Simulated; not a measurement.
The numbers below are computed, except where a source is named.
Charge is removed step by step from the 6s level of the californium ion Cf2+, starting from [Rn] 5f10. Code: a radial shooting solver on a logarithmic mesh with Libxc functionals. Model: scalar-relativistic Kohn-Sham, PBE, spin-unpolarised, spherical densities, point nucleus.

removed (e) = 0: E - E(0) (eV) 0.000; eigenvalue (eV) -70.683; E minus straight line (eV) 0.000
removed (e) = 0.1: E - E(0) (eV) 7.126; eigenvalue (eV) -72.023; E minus straight line (eV) -0.619
removed (e) = 0.2: E - E(0) (eV) 14.388; eigenvalue (eV) -73.375; E minus straight line (eV) -1.103
removed (e) = 0.3: E - E(0) (eV) 21.784; eigenvalue (eV) -74.739; E minus straight line (eV) -1.452
removed (e) = 0.4: E - E(0) (eV) 29.318; eigenvalue (eV) -76.114; E minus straight line (eV) -1.664
removed (e) = 0.5: E - E(0) (eV) 36.990; eigenvalue (eV) -77.500; E minus straight line (eV) -1.737
removed (e) = 0.6: E - E(0) (eV) 44.801; eigenvalue (eV) -78.896; E minus straight line (eV) -1.672
removed (e) = 0.7: E - E(0) (eV) 52.752; eigenvalue (eV) -80.302; E minus straight line (eV) -1.466
removed (e) = 0.8: E - E(0) (eV) 60.844; eigenvalue (eV) -81.717; E minus straight line (eV) -1.120
removed (e) = 0.9: E - E(0) (eV) 69.078; eigenvalue (eV) -83.141; E minus straight line (eV) -0.631
removed (e) = 1: E - E(0) (eV) 77.455; eigenvalue (eV) -84.574; E minus straight line (eV) 0.000

Removing the whole electron costs 77.455 eV by Delta-SCF, against 70.683 eV from minus the eigenvalue at the starting occupation. Slater's transition state (half an electron removed) gives 77.500 eV. Integrating minus the eigenvalue over the occupation (Janak's theorem) gives 77.543 eV. In this scalar-relativistic scheme the density is built from large components alone, so the theorem holds only approximately. The mean slope of the eigenvalue, de/dn, is 13.9 eV per electron.

Timing: 11 timed runs behind this took 0.25 to 0.26 s of wall time each (median 0.26 s), on one thread (processor not recorded).
